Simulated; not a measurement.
C2H4FNSi can be A, `N=C1[SiH2]C1F`, or B, `FC1=C[SiH2]N1`.

Program: an electronic-structure code. Geometries: PBE0-D4/def2-TZVP. ΔE: electronic, gas phase. CCSD(T)/CBS is the MP2 limit (def2-TZVPP, def2-QZVPP) plus CCSD(T) − MP2 in def2-TZVPP, frozen cores. DFT in def2-TZVPP. B3LYP here is the variant with VWN-RPA as its local correlation; programs differ in this. One conformer a species, not always the lowest.

Q: Which isomer does CCSD(T)/CBS put lower? Give the gap. (Best estimate.)

A: The calculation gave: B, by 202.1 kJ/mol.

Q: Give E(B) − E(A) in kJ/mol with r2SCAN-D4, MP2/def2-TZVPP, LDA (SPW92), B3LYP, PBE-D4, HF/def2-TZVPP, BLYP-D4. (Best estimate.)

A: Computed: r2SCAN-D4 -195.7, MP2/def2-TZVPP -213.0, LDA (SPW92) -197.7, B3LYP -186.9, PBE-D4 -178.5, HF/def2-TZVPP -221.0, BLYP-D4 -171.0. None reverses the order clearly.

Q: Does the order hold for the free energy at 298.15 K (harmonic terms from PBE0-D4)? (Estimate.)

A: The calculation gave: Yes: G(B) − G(A) = -194.5 kJ/mol, for one conformer each.

Largest T1 diagnostic: 0.015.

In def2-TZVPP, CCSD(T) changes the Hartree–Fock value by +22.0 kJ/mol (the triples alone add +4.1 kJ/mol) and MP2 changes it by +8.0 kJ/mol. From BLYP to BHLYP (50 % exact exchange), in def2-TZVPP and without D4, E(B) − E(A) moves by −39.0 kJ/mol.

Wall-clock times of runs on species here (9 atoms): BLYP-D4/def2-TZVPP single point (2 runs), 2.2 to 3.1 s each; PBE0-D4/def2-TZVP vibrational analysis (2 runs), 1.8 to 3 min each. They ran on 2 threads of Arm Neoverse V1 or Intel Xeon 6975P-C. The hosts were shared, so the times are rough. The program was a development build.
